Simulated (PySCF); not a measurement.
**Working out the ionisation energy of Po²⁺**

Po²⁺ [Xe] 4f14 5d10 6s2 6p2 (3P) → Po³⁺ [Xe] 4f14 5d10 6s2 6p1 (2P). All numbers are calculated (PySCF 2.14, scalar relativity through the core potential, in def2-TZVP with the def2 core potential (60 electrons)). Frozen: 5s2 5p6 5d10. Energies in hartree (1 hartree = 27.21139 eV):

| part | Po²⁺ (lower) | Po³⁺ (upper) |
| --- | --- | --- |
| UHF | -235.816689 | -234.875782 |
| CCSD correlation | -0.048870 | -0.037361 |
| (T) | -0.000800 | -0.000322 |

Question: What does Hartree-Fock give?

Answer: (-234.875782) − (-235.816689) = 0.940907 hartree = 25.603 eV.

Question: What do CCSD and CCSD(T) give?

Answer: The CCSD correlation energies differ by 0.011509 hartree = 0.313 eV and the triples by 0.000478 hartree = 0.013 eV, so CCSD gives 25.916 eV and CCSD(T) 25.929 eV.

Reference: 27.3 ± 0.7 eV (semi-empirical (NIST evaluation); NIST Atomic Spectra Database, ionization energies), between the lowest levels; spin-orbit coupling is absent from the calculation.

What remains against the reference includes basis incompleteness, the frozen core and higher excitations.

Of two of the runs behind this (PySCF), the shorter took 1.1 s of wall time and the longer 1.3 s, on one thread of Arm Neoverse N1. The hosts were shared with other jobs. Work shared with other runs, such as the integrals, isn't counted.
